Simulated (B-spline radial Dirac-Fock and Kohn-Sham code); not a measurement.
# Fm⁹⁺: L2-M45M45 lines in intermediate coupling

System: fermium as Fm⁹⁺, configuration [Rn] 5f5.

Calculated with a radial finite-basis atomic code, using relaxed Dirac-Fock hole states (ΔSCF) with Breit and QED corrections and a finite nucleus. The two-hole levels come from diagonalising the Coulomb interaction among the jj configurations; intensities are independent-particle Coulomb rates. Kinetic energies are from the vacuum level. Electron correlation is not included. Open outer shells are spectators and are not coupled to the holes.

| kinetic energy (eV) | J | leading jj holes (weight) | leading LS term (weight) | intensity (%) |
| --- | --- | --- | --- | --- |
| 16797.5 | 0 | M4M4 (1.00) | ³P0 (0.56) | 1.7 |
| 16831.1 | 2 | M4M4 (1.00) | ³F2 (0.65) | 17.9 |
| 17079.7 | 4 | M4M5 (1.00) | ¹G4 (0.83) | 67.4 |
| 17080.8 | 1 | M4M5 (1.00) | ³P1 (1.00) | 1.0 |
| 17087.2 | 2 | M4M5 (1.00) | ³P2 (0.51) | 1.3 |
| 17101.0 | 3 | M4M5 (1.00) | ³F3 (1.00) | 8.3 |
| 17318.0 | 0 | M5M5 (1.00) | ¹S0 (0.56) | 0.1 |
| 17346.9 | 2 | M5M5 (1.00) | ¹D2 (0.48) | 1.5 |
| 17358.9 | 4 | M5M5 (1.00) | ³F4 (0.83) | 0.7 |

The strongest line, by its leading LS label ¹G4, lies at 17079.7 eV. The mean weight of the leading component is 1.00 in jj and 0.71 in LS coupling, so jj labels describe these levels better.
